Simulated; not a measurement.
Reactions of CH₄O₂SeSi, SMILES `O=C(O)[SiH2][SeH]`.

Program: an electronic-structure code. Geometries: PBE0-D4/def2-TZVP. ΔE: electronic, gas phase. CCSD(T)/CBS is the MP2 limit (def2-TZVPP, def2-QZVPP) plus CCSD(T) − MP2 in def2-TZVPP, frozen cores. This one scheme is used for every species. Functionals use def2-TZVPP. For Se outer-core shells are correlated without core-valence functions, which leaves a few kJ/mol of doubt a bond. Scalar relativity is left out up to krypton. One conformer a species, not always the lowest.

```
                                                            reaction  ωB97M-V (eV)
                 `O=C(O)[SiH2][SeH]` + PH₃ → `P[SiH2][SeH]` + `O=CO`         -0.35
                 `O=C(O)[SiH2][SeH]` + H–F → `F[SiH2][SeH]` + `O=CO`         -1.57
           `O=C(O)[SiH2][SeH]` + `CBO` → `CBOC(=O)O` + `[SiH3][SeH]`          0.12
`O=C(O)[SiH2][SeH]` + anisole → `COc1cccc(C(=O)O)c1` + `[SiH3][SeH]`         -0.15
```

(1) Give the CCSD(T)/CBS values in the same order. (Estimate.)

Largest T1 diagnostic: 0.016, for `O=CO`.

Answers

(1) Computed: -0.38, -1.52, 0.19, -0.14 eV.

Wall times of runs on species here: PBE0-D4/def2-TZVP vibrational analysis (8 runs), 1.2 s to 4.5 min each. They ran on 2 threads of various AMD EPYC and Arm Neoverse processors (where recorded), plus one NVIDIA H100 GPU for one of the runs. Some shared hosts and GPUs; development build.
